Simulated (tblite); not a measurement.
Run record: tight-binding relaxation, `CO[Si@@H](COCC)Br`.

Computed with GFN2-xTB geometry optimisation, gas phase (tblite 0.8.0). Start geometry: from a force field or distance geometry. The input is one job of a driver script: a line of settings, then coordinates in Å.

Command:
```bash
OMP_NUM_THREADS=1 python probes_run.py task.json out
```

Input:
```
{"job": {"kind": "relax", "xc": "GFN2-xTB", "basis": "xTB"}, "charge": 0, "multiplicity": 1}
C      3.085900     0.317500     0.287700
C      2.348200    -0.931700    -0.112800
O      1.045300    -0.811800     0.276400
C      0.357500     0.260700    -0.311900
Si    -1.392200     0.158700     0.406700
Br    -2.172200     2.216100     0.904800
O     -2.435900    -0.707100    -0.621700
C     -3.710700    -0.153100    -0.415800
H      2.483000     0.924300     1.000600
H      3.341600     0.965900    -0.570700
H      3.996800     0.030700     0.850000
H      2.765300    -1.817900     0.452400
H      2.461700    -1.174800    -1.176900
H      0.362100     0.137500    -1.405800
H      0.759300     1.256600    -0.054700
H     -1.290000    -0.580000     1.696100
H     -4.394900    -0.799100    -1.036500
H     -3.647100     0.880300    -0.828000
H     -3.973600    -0.163300     0.652600
```

Output:
```
step      E/eV     max force
  0    -766.55613    2.791
  1    -766.85080    1.531
  2    -766.96870    0.845
  3    -767.02975    0.657
  4    -767.10161    0.692
  5    -767.14350    0.526
  6    -767.17919    0.537
  7    -767.21211    0.527
  8    -767.23986    0.437
  9    -767.25818    0.368
... (234 lines left out)
244    -767.51834    0.042
245    -767.51865    0.036
246    -767.51893    0.035
247    -767.51907    0.027
248    -767.51909    0.039
249    -767.51921    0.018
250    -767.51926    0.014
251    -767.51929    0.011
252    -767.51932    0.012
253    -767.51933    0.008
```

«max force» is the largest atomic force in eV/Å.

From which step on does the largest force stay under 0.1 eV/Å, and how much energy is left to gain from there?

From step 194 (0.066 eV/Å), 6.9 meV above the end.

In short: energy lowered by 22.2 kcal/mol over 253 steps; largest atomic force 0.008 eV/Å at the end.

Where do the atoms end?

0.811 Å rms from the input after alignment:
```
atom  x, y, z in Å
C1     3.2133    0.5663    0.0700
C2     2.4897   -0.7385    0.3913
O3     1.1290   -0.5677    0.7299
C4     0.2730   -0.2622   -0.3525
Si5   -1.4153   -0.1347    0.4767
Br6   -1.5628    1.7750    1.5808
O7    -2.5060   -0.1000   -0.7104
C8    -3.8730    0.1933   -0.6404
H9     3.0628    1.2789    0.8775
H10    2.8482    1.0037   -0.8566
H11    4.2763    0.3702   -0.0380
H12    2.9363   -1.2008    1.2759
H13    2.5739   -1.4385   -0.4542
H14    0.3112   -1.0570   -1.1081
H15    0.5725    0.6704   -0.8456
H16   -1.6470   -1.1574    1.4844
H17   -4.2442    0.3020   -1.6587
H18   -4.0397    1.1221   -0.0895
H19   -4.4081   -0.6159   -0.1400
```

Estimate the wall time. Hardware: one thread, Arm Neoverse V1 (aarch64), shared host.

About 2.4 s.
Labels such as C1 count atoms from 1, the log's own numbers from 0.
